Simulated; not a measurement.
Results of a calculation; reference values are marked as such.
Exchange energies: the exact (Fock) value of the Kohn-Sham orbitals and density-functional approximations, as 100 (|E| - |E exact|)/|E exact|, negative where the magnitude is too small. Species: Tl74+ [He] 2s2 2p3; Fr [Rn] 7s1; K16+ [He] 2s1. Level of theory: non-relativistic Kohn-Sham, PBE, spin-polarised, spherical densities, point nucleus (a radial shooting solver on a logarithmic mesh with Libxc functionals). Every spin shell is full or empty, so the densities are truly spherical. Functionals are evaluated on that one density, not self-consistently.

[
 {"functional": "exact (hartree)", "Tl74+": "-101.664", "Fr": "-394.333", "K16+": "-13.3316"},
 {"functional": "LDA", "Tl74+": "-9.45", "Fr": "-3.70", "K16+": "-13.20"},
 {"functional": "B88", "Tl74+": "-0.31", "Fr": "+0.02", "K16+": "-0.39"},
 {"functional": "revPBE", "Tl74+": "-0.32", "Fr": "-0.30", "K16+": "-0.08"},
 {"functional": "RPBE", "Tl74+": "-0.16", "Fr": "-0.27", "K16+": "+0.19"},
 {"functional": "OPTX", "Tl74+": "+0.02", "Fr": "+1.94", "K16+": "-0.23"},
 {"functional": "SOGGA", "Tl74+": "-4.29", "Fr": "-1.79", "K16+": "-5.78"},
 {"functional": "B86b", "Tl74+": "-0.34", "Fr": "-0.05", "K16+": "-0.48"},
 {"functional": "EV93", "Tl74+": "+1.76", "Fr": "-0.58", "K16+": "+4.13"},
 {"functional": "APBE", "Tl74+": "+0.18", "Fr": "+0.19", "K16+": "+0.17"},
 {"functional": "SCAN", "Tl74+": "+0.01", "Fr": "+0.01", "K16+": "-0.23"},
 {"functional": "MS2", "Tl74+": "-0.11", "Fr": "-0.71", "K16+": "+0.34"},
 {"functional": "Tao-Mo", "Tl74+": "-0.32", "Fr": "-0.87", "K16+": "+0.44"},
 {"functional": "TASK", "Tl74+": "-2.51", "Fr": "-1.79", "K16+": "-1.89"},
 {"functional": "MVS", "Tl74+": "-0.48", "Fr": "+0.03", "K16+": "-0.41"}
]

Timing: 3 timed runs behind this took 0.07 to 0.31 s of wall time each, on one thread (processor not recorded).
